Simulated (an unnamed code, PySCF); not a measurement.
CH6O3Si2, SMILES [SiH2]([SiH2]OC=O)O. Atoms are numbered in the order given.

```xyz
12

O      0.3042     1.8101     0.3719
C      1.2040     1.3258     1.0160
O      1.6173     0.0832     0.9258
Si     0.9059    -1.0152    -0.2323
Si    -1.4353    -0.7760    -0.3002
O     -1.8219     0.6458    -1.0622
H      1.7816     1.8992     1.7695
H      1.4060    -2.3339     0.2459
H      1.5418    -0.6896    -1.5438
H     -1.9441    -0.8774     1.1055
H     -2.0057    -1.9013    -1.0950
H     -1.2436     1.3624    -0.7559
```
Charge 0, spin multiplicity 1.

Geometry optimised at PBE0-D3(BJ)/def2-SVP. The structure was generated by enumeration, and PubChem lists no compound with its InChIKey, so it may never have been made. One conformer was computed; it need not be the lowest.

Two levels are set side by side: PBE-D3(BJ)/def2-SVP (unnamed code) and PBE0-D3(BJ)/def2-SVP (unnamed code). Each level has its own optimised geometry; the coordinates shown are those of the second. Frequencies come from the Hessian of PySCF at each geometry. Differences are taken from unrounded values.

| quantity | PBE0-D3(BJ) | PBE-D3(BJ) | PBE-D3(BJ) minus PBE0-D3(BJ) |
|---|---|---|---|
| mean bond length (Å) | 1.485 | 1.498 | 0.013 |
| bond O1–C2 (Å) | 1.208 | 1.222 | 0.014 |
| bond C2–O3 (Å) | 1.313 | 1.327 | 0.014 |
| bond O3–Si4 (Å) | 1.748 | 1.770 | 0.022 |
| bond Si4–Si5 (Å) | 2.354 | 2.364 | 0.009 |
| bond Si5–O6 (Å) | 1.659 | 1.674 | 0.016 |
| bond C2–H7 (Å) | 1.109 | 1.119 | 0.010 |
| bond Si4–H8 (Å) | 1.489 | 1.501 | 0.011 |
| bond Si4–H9 (Å) | 1.493 | 1.505 | 0.011 |
| bond Si5–H10 (Å) | 1.498 | 1.510 | 0.012 |
| bond Si5–H11 (Å) | 1.491 | 1.502 | 0.011 |
| bond O6–H12 (Å) | 0.970 | 0.985 | 0.014 |
| highest harmonic wavenumber (cm⁻¹) | 3787 | 3571 | -217 |
| mean harmonic wavenumber (cm⁻¹) | 1091 | 1049 | -42 |
| zero-point energy (kcal/mol) | 46.78 | 44.97 | -1.81 |

Exact exchange shortens and stiffens bonds; PBE has none. Differences between two approximate levels are no errors against the true value.
